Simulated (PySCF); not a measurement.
Cartesian coordinates in Å; atom numbers follow the order of the lines, from 1:
```xyz
17

Pt    0.158    0.095   -0.496
C     1.386    0.359    1.384
C     1.007   -1.043    1.454
C    -0.379   -1.105    1.573
C    -0.884    0.252    1.556
C     0.221    1.149    1.577
H     2.408    0.732    1.322
H     1.692   -1.887    1.378
H    -0.985   -2.009    1.601
H    -1.929    0.536    1.675
H     0.177    2.235    1.630
C     1.521    0.089   -1.891
N     2.330    0.087   -2.730
P    -1.353    0.120   -2.123
H    -2.190   -1.013   -2.308
H    -0.853    0.279   -3.436
H    -2.355    1.125   -2.106
```

Geometry: PBE0-D3(BJ)/def2-SVP; GIAO absolute shieldings from PySCF, gas phase, scalar relativity only through the core potential, averaged over equivalent atoms.

At PBE0/pcSseg-1 (def2-TZVP on Pt) (223 basis functions, 3.2 min wall time on 1 thread of an Intel Xeon, shared host):
```
           atoms  σ (ppm)
             C12     52.5
  C2/C3/C4/C5/C6     87.2
H7/H8/H9/H10/H11    25.67
     H15/H16/H17    26.51
             N13    -88.2
             P14    443.5
```

Q: Estimate the result of repeating the calculation with B3LYP/pcSseg-1 (def2-TZVP on Pt).

A: 
```
           atoms  σ at B3LYP/pcSseg-1 (def2-TZVP on Pt)  change
             C12                                   49.0    -3.5
  C2/C3/C4/C5/C6                                   81.6    -5.6
H7/H8/H9/H10/H11                                  25.87   +0.20
     H15/H16/H17                                  26.64   +0.13
             N13                                  -91.4    -3.2
             P14                                  420.7   -22.8
```

The largest change is at P14 (phosphorus bonded to Pt, 3 H). Cost: 223 basis functions, 2.3 min wall time on 1 thread of an Intel Xeon, shared host.

Pt is described by an effective core potential, so it has no shielding of its own here; spin–orbit effects on the atoms bonded to it, which can be large, are absent, and the values of these neighbours are rough. The averaged C atoms aren't alike in the static structure (σ from 78 to 98 ppm); the average presumes fast exchange among these sites.
